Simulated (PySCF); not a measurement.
Species: C3H13OPSi2.
InChI=1S/C3H13OPSi2/c1-2-3-7(5)4-6/h7H,2-3,5H2,1,6H3/t7-/m0/s1

Torsions of this conformer, `[CH3:1][CH2:2][CH2:3][Si@H:4]([PH2:5])[O:6][SiH3:7]`: C1–C2–C3–Si4 -179°, C2–C3–Si4–P5 -58°, C3–Si4–O6–Si7 102°, H–P5–Si4–C3 -167°, H–P5–Si4–C3 -72°.

The closed-shell ground state was solved at several levels (PySCF, density fitting, gas phase, non-relativistic). Isolated species at its PBE0-D3(BJ)/def2-SVP geometry (one conformer only).

```
         level  basis functions  HOMO (eV)  LUMO (eV)  gap (eV)  dipole (D)
 PBE0/pcSseg-1              205      -7.37       0.24      7.61        0.95
PBE0/def2-SVPD              259      -7.34       0.01      7.35        0.83
```

Estimate the row for HF/pcSseg-1, a basis of 205 functions; the other rows only guide the guess.

HOMO -9.97 eV, LUMO 3.42 eV, gap 13.39 eV, dipole 0.91 D.

Over all these levels, which gives the widest orbital gap and which the narrowest?

HF/pcSseg-1 (Hartree–Fock, all exact exchange) has the widest, 13.39 eV, and PBE0/def2-SVPD (global hybrid, 25 % exact exchange) the narrowest, 7.35 eV. Functional and basis both differ between the two, so the spread mixes both effects. The HOMO need not be the same orbital at Hartree–Fock and at DFT levels.

How far do the dipole and the HOMO energy spread over the levels?

The dipole runs from 0.83 to 0.95 D (mean 0.90 D) and the HOMO from -9.97 to -7.34 eV.

Wall times with 20 atoms in the input: HF/pcSseg-1 NMR shielding, 41 s; PBE0/pcSseg-1 NMR shielding, 84 s; TDDFT PBE0/def2-SVPD, 8.3 min. They ran on one thread of AMD EPYC. This isn't a like-for-like benchmark. The hosts were shared with other jobs, which can slow a run.
